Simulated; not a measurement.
C4H3O, doublet (typed; the unrestricted solution is spin-contaminated), geometry from GFN2-xTB. Base run: CCSD(T)/STO-3G.

The input:
Input:
```yaml
crystal:
  periodic: [false, false, false]
  atoms:
    - {symbol: O, position_ang: [-0.00407297, 0.07202035, 1.17779240]}
    - {symbol: C, position_ang: [0.01523432, 1.11149462, 0.36439717]}
    - {symbol: C, position_ang: [-0.01720427, -1.02440881, 0.38574577]}
    - {symbol: C, position_ang: [0.01590251, 0.77672463, -0.94435828]}
    - {symbol: C, position_ang: [-0.00581900, -0.65162965, -0.92354072]}
    - {symbol: H, position_ang: [-0.03380726, -1.98146239, 0.86699691]}
    - {symbol: H, position_ang: [0.02937772, 1.41963845, -1.79726451]}
    - {symbol: H, position_ang: [-0.01166803, -1.28742368, -1.78553519]}
basis:
  gaussian:
    orbitals: STO-3G
magnetization: {spin_polarized: true, initial_magnetization: 1}
correlation: {method: ccsd_t}
```

Q: The base was run again with changes. Order these runs by total energy, lowest first: method = rpa | method = mp2 | method = ccsd.

A: method = ccsd (ΔE vs base (kcal/mol) 5.70), method = rpa (ΔE vs base (kcal/mol) 29.11), method = mp2 (ΔE vs base (kcal/mol) 54.64)
